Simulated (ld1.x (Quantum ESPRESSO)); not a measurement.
# francium: excitation energies, all-electron against TM

| Quantity | Value |
| --- | --- |
| Element | Fr (Z = 87) |
| Generator | ld1.x (Quantum ESPRESSO) 7.5 |
| Type | norm-conserving Troullier–Martins (Kleinman–Bylander form) |
| Functional | PBEsol |
| Relativity | scalar-relativistic |
| Frozen core | [Xe] 4f14 5d10 6s2 |
| Valence charge | 7 |
| Reference configuration | 6p6 7s1 7p0 |
| Partial waves | 6p (bound): rc 2.25 bohr; 6d channel at 0.25 Ry: rc 3.10 bohr; 5f channel at 0.3 Ry: rc 3.35 bohr; 7s (bound): rc 4.00 bohr |
| Local potential | the s channel |
| Core correction | a·sin(br)/r model core, default radius (core density twice the valence density) |

Energies are relative to the spin-unpolarised reference configuration 6p6 7s1 7p0; without spin polarisation the order of configurations can differ from experiment.

```csv
valence configuration,charge,ΔE all-electron (eV),error AE − PS (meV)
6p6 7s0.5 7p0,+0.5,1.521,0.0
6p6 7s0 7p1,0,1.593,-89
```

Task: What are ΔE and the potential's error for 6p5 7s1 7p0?

Result: ΔE = 16.319 eV all-electron; the error (AE − PS) is -115 meV.

Task: What are ΔE and the potential's error for 6p6 7s0 7p0?

Result: ΔE = 3.971 eV all-electron; the error (AE − PS) is -3.5 meV.

Levels in the configuration 6p6 7s0.5 7p0:

| level | all-electron (eV) | pseudo (eV) |
| --- | --- | --- |
| 6p | -14.698 | -14.684 |
| 7s | -3.940 | -3.941 |

The calculation behind this took 1.1 s on one thread (processor not recorded).
